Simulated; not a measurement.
Results of a calculation; reference values are marked as such.
The roentgenium anion Rg0.5-, configuration [Rn] 5f14 6d10 7s(up 1, down 0.5) (fractional occupations, a model configuration).

Level of theory: scalar-relativistic Kohn-Sham, PBE, spin-polarised, spherical densities, finite nucleus; Fermi nuclear charge, rms radius 6.05 fm (estimated from 0.836 A^(1/3) + 0.57 fm) (a radial shooting solver on a logarithmic mesh with Libxc functionals).

Energy parts (eV):
total: -1245771.80
kinetic: 1635547.74
electron-nucleus: -3309025.18
Hartree: 445965.59
exchange-correlation: -18259.95

Orbitals (lengths in bohr, moments of r in powers of bohr):
orbital  occ.  eigenvalue (eV)      <r^4>
1s up       1        -187476.4  6.596e-08
1s down     1        -187476.4  6.596e-08
2s up       1        -37983.23  8.079e-06
2s down     1        -37983.23  8.079e-06
2p up       3        -28728.47  9.642e-06
2p down     3        -28728.47  9.642e-06
3s up       1        -10143.96  0.0002874
3s down     1        -10143.96  0.0002874
3p up       3        -7671.478  0.0004212
3p down     3        -7671.475  0.0004212
3d up       5        -6139.267  0.0003394
3d down     5        -6139.265  0.0003394
4s up       1        -2872.219   0.005375
4s down     1        -2872.215   0.005375
4p up       3        -2071.902   0.008655
4p down     3        -2071.897   0.008655
4d up       5        -1488.754    0.01054
4d down     5        -1488.748    0.01054
4f up       7        -943.1562   0.009656
4f down     7        -943.1508   0.009656
5s up       1        -728.8540    0.07851
5s down     1        -728.8480    0.07851
5p up       3        -463.5415     0.1429
5p down     3        -463.5339     0.1429
5d up       5        -252.4511     0.2478
5d down     5        -252.4396     0.2478
6s up       1        -121.8945      1.426
6s down     1        -121.8827      1.425
5f up       7         -59.2101     0.6556
5f down     7         -59.1965     0.6550
6p up       3         -52.1571      3.819
6p down     3         -52.1250      3.802
7s up       1          -4.7972      111.3
7s down   0.5          -4.5079      114.4
6d up       5          -2.5518      40.43
6d down     5          -2.3720      40.25

The highest occupied level is 6d down at -2.372 eV. Summed over all electrons, <r^2> = 85.30 bohr^2, which gives a Langevin (diamagnetic) susceptibility term of -67.6 x 10^-6 cm^3/mol. The spin density at the nucleus is 674.4 e/bohr^3 (1s 2.1, 2s 0.7, 3s 0.2, 4s -0.1, 5s 0.3, 6s 1.0, 7s 670.1). The density falls to 0.001 e/bohr^3 at r = 4.54 bohr. Spin moment in Bohr magnetons: 0.5.

Cost: the run behind this took 0.42 s on one thread (processor not recorded).
